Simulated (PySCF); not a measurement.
Correlation energy of Bh⁶⁸⁺ (bohrium, charge +68)

[Kr] 4d3, high-spin 4F determinant. Computed with PySCF 2.14 in an uncontracted even-tempered set (17 s from 12 bohr⁻², ratio 2.5; 14 p from 15 bohr⁻², ratio 2.5; 8 d from 15 bohr⁻², ratio 2.5; 4 f from 64 bohr⁻², ratio 2.7; 3 g from 97 bohr⁻², ratio 2.7), with the spin-free X2C one-electron Hamiltonian (Gaussian nucleus). Frozen: [Ar] 3d10; 11 electrons correlated; the 32 highest virtual orbitals of each spin left out.

| level | correlation energy (mhartree) |
| --- | --- |
| CCSD | -289.69 |
| (T) | -0.44 |
| CCSD(T) | -290.13 |

Diagnostics: T1 = 0.00022, D1 = 0.0005, largest double amplitude 0.016.

Spin-orbit coupling is strong in this species (close to jj coupling), so the high-spin LS determinant is a model state, not a physical level.

Cost of the coupled-cluster step: 130 s of wall time on 1 thread of Neoverse-V1 (shared host), for 11 correlated electrons.

At this charge the one-electron X2C treatment keeps the bare 1/r₁₂, with no two-electron picture change or Breit term. The effect here is smaller than on the frozen 1s shell; and a scalar Hamiltonian misses the large spin-orbit splitting of the p shells, which matters for ns² → np² pairs.

Spin-orbit coupling is strong in this species, so the high-spin LS determinant is a model state.
